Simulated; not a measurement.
The numbers below are computed, except where a source is named.
Code: a radial shooting solver on a logarithmic mesh with Libxc functionals. Model: Dirac Kohn-Sham, PBE, spin-unpolarised, spherical densities, finite nucleus; open shells fill j = l - 1/2 first; Fermi nuclear charge, rms radius of each element as measured or else 0.836 A^(1/3) + 0.57 fm. Each species is in its NIST ground configuration. Rank Np3+, Pu3+, U3+, Am3+, Th3+, Md3+, No3+, Cm3+, Es3+, Bk3+, Cf3+, Lr3+, Fm3+, Pa3+, Ac3+ by Delta-SCF ionisation energy (eV), largest first.

Answer. Ac3+ 44.773, Lr3+ 44.577, No3+ 43.623, Md3+ 42.632, Fm3+ 41.602, Es3+ 40.530, Cf3+ 39.414, Bk3+ 38.250, Am3+ 37.132, Cm3+ 37.034, Pu3+ 35.757, Np3+ 34.312, U3+ 32.784, Pa3+ 31.156, Th3+ 29.403.

Cost: 30 timed runs behind this took 0.17 to 0.24 s of wall time each (median 0.21 s), on one thread (processor not recorded).
